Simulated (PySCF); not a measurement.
**Core binding energy against partial charge**

Species: C4H9FGe.
Z-matrix (Å and degrees, PBE0-D3(BJ)/def2-SVP geometry), rows numbered from 1:
```
C 
C   1  1.5190
Ge  2  1.9954  1  113.79
C   3  1.9833  2   74.32  1   -96.38
C   4  1.5342  3   87.76  2   -18.71
F   5  1.3838  2  108.10  1  -155.16
H   1  1.1001  2  111.20  3   -78.41
H   1  1.1028  2  112.34  3    41.43
H   1  1.1036  2  111.28  3   161.60
H   2  1.1000  1  111.26  3   136.59
H   3  1.5368  2  117.34  1   151.35
H   3  1.5425  2  116.75  1    17.05
H   4  1.1003  3  110.00  2    93.67
H   4  1.0980  3  122.50  2  -136.00
H   5  1.1071  2  114.76  1   -35.79
```

Binding energies: delta-SCF UKS SCAN, pcX-2 on the ionised atom, pcseg-1 elsewhere, spin-free X2C (PySCF). Charges: PBE0/pcSseg-1 ground-state density, for the ionised atom.

| atom | environment | C 1s (eV) | Mulliken (e) | IAO (e) | Hirshfeld (e) | ESP (e) |
| --- | --- | --- | --- | --- | --- | --- |
| C4 | sp3 carbon bound to germanium | 290.13 | -0.412 | -0.518 | -0.167 | -0.364 |
| C2 | sp3 carbon bound to germanium | 290.14 | -0.522 | -0.344 | -0.112 | +0.022 |
| C1 | methyl carbon | 290.84 | -0.212 | -0.405 | -0.117 | -0.426 |
| C5 | sp3 C–F carbon | 292.73 | +0.216 | +0.186 | +0.055 | +0.226 |

Task: How well does each charge scheme correlate with the binding energies over these sites?

Result: Mulliken: r = 0.98, slope 3.7 eV per e; Hirshfeld: r = 0.96, slope 12.2 eV per e; IAO: r = 0.95, slope 3.7 eV per e; ESP: r = 0.64, slope 2.5 eV per e. On 4 points no scheme stands out.

Task: The point-charge model writes a binding energy as kq + V + constant, with V the potential of the other atoms' charges at the site. What does it give with the ESP charges?

Result: V = Σ 14.40 eV Å × q/r over all other atoms: +4.95 eV at C4, -0.24 eV at C2, +5.59 eV at C1, -3.29 eV at C5. Fitting binding energy − V to q gives k = 16.2 eV per e and leaves an rms residual of 0.93 eV, against 0.81 eV for the fit on q alone. The model has no term for differences in relaxation between sites.

Isolated species at its PBE0-D3(BJ)/def2-SVP geometry (one conformer only).

Of two timed runs behind this (inputs of 15 atoms), the shorter needed 40 s of wall time and the longer 94 s, on one thread of Arm Neoverse N1. Of these: PBE0/pcSseg-1 NMR shielding, 40 s. The hosts were shared with other jobs, which can slow a run.
